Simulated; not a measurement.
The numbers below are computed, except where a source is named.
The plutonium ion Pu+, 93 electrons, occupied as [Rn] 5f6 7s1. Level of theory: Dirac Kohn-Sham, PBE, spin-unpolarised, spherical densities, point nucleus; open shells fill j = l - 1/2 first (a radial shooting solver on a logarithmic mesh with Libxc functionals).

Radial electron density D(r) = 4 pi r^2 rho(r):

r (bohr)  D(r) (e/bohr)
0.001903          56.36
0.002233          66.80
0.002621          78.33
0.003076          90.69
0.003609          103.5
0.004235          116.1
0.00497           127.7
0.005833          137.5
0.00679           144.1
0.007968          147.5
0.009351          147.0
0.01097           142.9
0.01288           136.8
0.01511           131.1
0.01773           128.9
0.02081           132.8
0.02442           143.7
0.02866           159.4
0.03363           174.7
0.03915           182.6
0.04595           179.6
0.05392           166.7
0.06327           152.5
0.07425           148.2
0.08714           158.3
0.1023            173.9
0.12              177.4
0.1408            159.2
0.1653            129.7
0.1924            112.3
0.2258            116.1
0.2649            128.4
0.3109            125.2
0.3648            99.72
0.4282            68.43
0.5024            49.06
0.5896            42.96
0.6919            39.96
0.812             33.45
0.9529            25.02
1.109             18.55
1.302             14.07
1.528             10.71
1.793             7.548
2.104             4.715
2.469             2.638
2.897             1.406
3.4              0.7718
3.99             0.4418
4.682            0.2415
5.451            0.1185
6.396           0.04490
7.506           0.01270
8.809          0.002523
10.34         0.0003347

D(r) has 4 maxima, at r = 0.00843, 0.0408, 0.114, 0.282 bohr, and minima at 0.0175, 0.0719, 0.202 bohr, inside which lie 2.08, 10.88, 30.19 electrons.

Run time: the run behind this took 0.24 s of wall time on one thread of Intel Xeon Platinum 8488C. The host was shared with other jobs.
